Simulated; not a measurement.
## Nudged elastic band run: BBrH$_{5}$N

The input (input.yaml):

```yaml
crystal:
  periodic: [false, false, false]
  atoms:
    - { symbol: B, position_ang: [0.118874, -0.127696, -0.345522] }
    - { symbol: H, position_ang: [0.135522, 0.109885, 0.831248] }
    - { symbol: "N", position_ang: [1.315735, -0.411706, -0.975547] }
    - { symbol: H, position_ang: [2.20622, -0.428695, -0.502385] }
    - { symbol: H, position_ang: [1.386488, -0.62424, -1.958964] }
    - { symbol: H, position_ang: [-0.898001, -0.124292, -0.969892] }
    - { symbol: Br, position_ang: [-0.120845, 2.93595, 2.635444] }
    - { symbol: H, position_ang: [-0.083692, 1.755496, 1.814816] }
basis:
  gaussian: { orbitals: def2-mTZVP }
hamiltonian:
  xc: pbe0
neb:
  order_check: false
  images: 5
  f_tol: 0.05
  max_iterations: 60
  final_atoms:
    - { symbol: B, position_ang: [0.14900956, 0.662964, -0.76747176] }
    - { symbol: H, position_ang: [-0.13942726, -0.13996895, 3.15701953] }
    - { symbol: "N", position_ang: [1.31180371, 0.00032042, -1.10636458] }
    - { symbol: H, position_ang: [1.31223744, -0.95578888, -1.42797276] }
    - { symbol: H, position_ang: [2.22991029, 0.41550874, -1.05552169] }
    - { symbol: H, position_ang: [-0.91575075, 0.14158955, -0.83847964] }
    - { symbol: Br, position_ang: [0.23520551, 2.49717006, -0.1519667] }
    - { symbol: H, position_ang: [-0.12268749, 0.46290706, 2.71995561] }
  initial_path:
    images:
      - { positions_ang: [[0.118874, -0.127696, -0.345522], [0.135522, 0.109885, 0.831248], [1.315735, -0.411706, -0.975547], [2.20622, -0.428695, -0.502385], [1.386488, -0.62424, -1.958964], [-0.898001, -0.124292, -0.969892], [-0.120845, 2.93595, 2.635444], [-0.083692, 1.755496, 1.814816]] }
      - { positions_ang: [[0.07250655, -0.07612326, -0.22813543], [0.08057951, 0.0962538, 1.06951165], [1.31867182, -0.29726729, -0.90307566], [2.05112469, -0.62487275, -0.66215907], [1.53360817, -0.14442774, -1.65849698], [-0.94720518, -0.06024762, -0.84517892], [-0.01278952, 2.70903373, 1.98542779], [-0.03619504, 1.48235313, 1.77130462]] }
      - { positions_ang: [[0.02613909, -0.02455052, -0.11074885], [0.02563702, 0.08262259, 1.30777531], [1.32160863, -0.18282857, -0.83060432], [1.89602938, -0.8210505, -0.82193314], [1.68072835, 0.33538451, -1.35802996], [-0.99640936, 0.00379676, -0.72046585], [0.09526596, 2.48211747, 1.33541158], [0.01130192, 1.20921025, 1.72779324]] }
      - { positions_ang: [[-0.02022836, 0.02702222, 0.00663772], [-0.02930548, 0.06899139, 1.54603896], [1.32454545, -0.06838986, -0.75813298], [1.74093408, -1.01722825, -0.98170721], [1.82784852, 0.81519677, -1.05756294], [-1.04561354, 0.06784114, -0.59575277], [0.20332144, 2.2552012, 0.68539537], [0.05879888, 0.93606738, 1.68428185]] }
      - { positions_ang: [[0.03618428, 0.23900282, -0.25139877], [-0.06601274, -0.00066206, 2.08303249], [1.3202982, -0.04548643, -0.87421018], [1.5980352, -0.99674846, -1.13046239], [1.96186911, 0.68196742, -1.05688253], [-1.00232594, 0.09242395, -0.67666173], [0.21394947, 2.33585749, 0.40627468], [-0.00169657, 0.77834727, 2.02950644]] }
      - { positions_ang: [[0.09259692, 0.45098341, -0.50943527], [-0.10272, -0.0703155, 2.62002601], [1.31605096, -0.02258301, -0.99028738], [1.45513632, -0.97626867, -1.27921758], [2.0958897, 0.54873808, -1.05620211], [-0.95903835, 0.11700675, -0.75757069], [0.22457749, 2.41651377, 0.12715399], [-0.06219203, 0.62062717, 2.37473102]] }
      - { positions_ang: [[0.14900956, 0.662964, -0.76747176], [-0.13942726, -0.13996895, 3.15701953], [1.31180371, 0.00032042, -1.10636458], [1.31223744, -0.95578888, -1.42797276], [2.22991029, 0.41550874, -1.05552169], [-0.91575075, 0.14158955, -0.83847964], [0.23520551, 2.49717006, -0.1519667], [-0.12268749, 0.46290706, 2.71995561]] }
```

Run as:

```bash
$ dft run input.yaml --threads 2 --pin off --max-ram 3072MiB --backend cpu --events-out ev --progress --plain --runs-dir out
```

Output, in part (warnings, iteration lines, the closing report on the highest movable image, with atoms numbered from 0):

```
NEB end point (image 0): max|allowed force component| = 2.494e-2 eV/Å (the criterion of neb.relax_end_points is 1.000e-2)
NEB end point (image 6): max|allowed force component| = 2.168e-2 eV/Å (the criterion of neb.relax_end_points is 1.000e-2)
NEB iter   1: max|band force component| = 1.802e1 eV/Å  barrier→ = 4.5005 eV  barrier← = 5.1426 eV  Δτ_max = 0.2000 Å  (174 SCF iters)
NEB iter   2: max|band force component| = 2.219e0 eV/Å  barrier→ = 1.7582 eV  barrier← = 2.4002 eV  Δτ_max = 0.2000 Å  (153 SCF iters)
NEB iter   3: max|band force component| = 1.287e0 eV/Å  barrier→ = 1.4778 eV  barrier← = 2.1199 eV  Δτ_max = 0.1998 Å  (139 SCF iters)
NEB iter   4: max|band force component| = 8.695e-1 eV/Å  barrier→ = 1.3839 eV  barrier← = 2.0260 eV  Δτ_max = 0.1323 Å  (139 SCF iters)
NEB iter   5: max|band force component| = 3.919e-1 eV/Å  barrier→ = 1.3011 eV  barrier← = 1.9431 eV  CI = image 3  Δτ_max = 0.1968 Å  (142 SCF iters)
NEB iter   6: max|band force component| = 3.669e-1 eV/Å  barrier→ = 1.2459 eV  barrier← = 1.8879 eV  CI = image 3  Δτ_max = 0.1975 Å  (138 SCF iters)
NEB iter   7: max|band force component| = 5.191e-1 eV/Å  barrier→ = 1.1888 eV  barrier← = 1.8309 eV  CI = image 3  Δτ_max = 0.0998 Å  (142 SCF iters)
NEB iter   8: max|band force component| = 6.420e-1 eV/Å  barrier→ = 1.1528 eV  barrier← = 1.7948 eV  CI = image 3  Δτ_max = 0.0996 Å  (136 SCF iters)
NEB iter   9: max|band force component| = 7.850e-1 eV/Å  barrier→ = 1.1145 eV  barrier← = 1.7566 eV  CI = image 3  Δτ_max = 0.1975 Å  (142 SCF iters)
NEB iter  10: max|band force component| = 1.011e0 eV/Å  barrier→ = 1.0710 eV  barrier← = 1.7131 eV  CI = image 3  Δτ_max = 0.1583 Å  (144 SCF iters)
NEB iter  11: max|band force component| = 8.494e-1 eV/Å  barrier→ = 1.0774 eV  barrier← = 1.7195 eV  CI = image 3  Δτ_max = 0.0751 Å  (144 SCF iters)
NEB iter  12: max|band force component| = 6.336e-1 eV/Å  barrier→ = 1.0466 eV  barrier← = 1.6887 eV  CI = image 3  Δτ_max = 0.0562 Å  (132 SCF iters)
NEB iter  13: max|band force component| = 5.223e-1 eV/Å  barrier→ = 1.0269 eV  barrier← = 1.6689 eV  CI = image 3  Δτ_max = 0.1944 Å  (135 SCF iters)
NEB iter  14: max|band force component| = 7.664e-1 eV/Å  barrier→ = 1.0176 eV  barrier← = 1.6596 eV  CI = image 3  Δτ_max = 0.0976 Å  (138 SCF iters)
NEB iter  15: max|band force component| = 3.345e-1 eV/Å  barrier→ = 1.0167 eV  barrier← = 1.6588 eV  CI = image 3  Δτ_max = 0.1083 Å  (135 SCF iters)
NEB iter  16: max|band force component| = 1.955e-1 eV/Å  barrier→ = 1.0174 eV  barrier← = 1.6594 eV  CI = image 3  Δτ_max = 0.0603 Å  (138 SCF iters)
NEB iter  17: max|band force component| = 1.395e-1 eV/Å  barrier→ = 1.0165 eV  barrier← = 1.6585 eV  CI = image 3  Δτ_max = 0.0311 Å  (130 SCF iters)
NEB iter  18: max|band force component| = 1.183e-1 eV/Å  barrier→ = 1.0161 eV  barrier← = 1.6581 eV  CI = image 3  Δτ_max = 0.0218 Å  (120 SCF iters)
NEB iter  19: max|band force component| = 1.094e-1 eV/Å  barrier→ = 1.0160 eV  barrier← = 1.6581 eV  CI = image 3  Δτ_max = 0.0236 Å  (118 SCF iters)
NEB iter  20: max|band force component| = 1.056e-1 eV/Å  barrier→ = 1.0159 eV  barrier← = 1.6580 eV  CI = image 3  Δτ_max = 0.0271 Å  (119 SCF iters)
NEB iter  21: max|band force component| = 4.718e-2 eV/Å  barrier→ = 1.0159 eV  barrier← = 1.6580 eV  CI = image 3  Δτ_max = 0.0000 Å  (243 SCF iters)
Total energy: -72283.48568182 eV, -2656.3691033006 hartree
Atom 0 at     0.072999     0.326921    -0.039480 Å, force    -0.005212     0.002901     0.006907 eV/Å
Atom 1 at    -0.121608    -0.320424     1.108685 Å, force     0.000196     0.003023    -0.002664 eV/Å
Atom 2 at     1.243545    -0.142304    -0.659592 Å, force     0.018572    -0.005610    -0.017209 eV/Å
Atom 3 at     2.127292    -0.206759    -0.177823 Å, force    -0.007899     0.000872     0.004332 eV/Å
Atom 4 at     1.364750     0.025161    -1.646802 Å, force    -0.004688     0.000069     0.004578 eV/Å
Atom 5 at    -0.981122     0.454271    -0.557570 Å, force     0.000217    -0.000671    -0.000644 eV/Å
Atom 6 at     0.293820     2.380823     1.143523 Å, force    -0.000644    -0.000328    -0.000466 eV/Å
Atom 7 at     0.060626     0.567014     1.358257 Å, force    -0.000542    -0.000256     0.005166 eV/Å
Dipole moment:     0.241445    -0.560046    -0.202490 e Å
```

The run converged. A vibrational analysis at the climbing image gives one clearly imaginary mode, 668i cm⁻¹: a first-order saddle point. The orbitals stay closed-shell, which can raise the energy where a bond breaks towards radicals; this wasn't checked here.

Final band (atoms are numbered from 1 in the order of the input):

```json
{"image": "0", "path coordinate (Å)": "0.00", "energy (kJ/mol)": "0.0", "B1–H2 (Å)": "1.20", "Br7–H8 (Å)": "1.44", "B1–Br7 (Å)": "4.28"}
{"image": "1", "path coordinate (Å)": "0.98", "energy (kJ/mol)": "0.7", "B1–H2 (Å)": "1.20", "Br7–H8 (Å)": "1.44", "B1–Br7 (Å)": "3.93"}
{"image": "2", "path coordinate (Å)": "1.96", "energy (kJ/mol)": "11.4", "B1–H2 (Å)": "1.21", "Br7–H8 (Å)": "1.45", "B1–Br7 (Å)": "3.20"}
{"image": "3", "path coordinate (Å)": "2.94", "energy (kJ/mol)": "98.0", "B1–H2 (Å)": "1.33", "Br7–H8 (Å)": "1.84", "B1–Br7 (Å)": "2.38"}
{"image": "4", "path coordinate (Å)": "4.38", "energy (kJ/mol)": "57.0", "B1–H2 (Å)": "2.18", "Br7–H8 (Å)": "2.66", "B1–Br7 (Å)": "1.98"}
{"image": "5", "path coordinate (Å)": "5.82", "energy (kJ/mol)": "-57.4", "B1–H2 (Å)": "2.87", "Br7–H8 (Å)": "3.39", "B1–Br7 (Å)": "1.94"}
{"image": "6", "path coordinate (Å)": "7.26", "energy (kJ/mol)": "-61.9", "B1–H2 (Å)": "4.02", "Br7–H8 (Å)": "3.54", "B1–Br7 (Å)": "1.94"}
```

Time of the run: 3.6 min on 2 threads of Arm Neoverse V1 (shared host), peak memory 0.18 GiB.
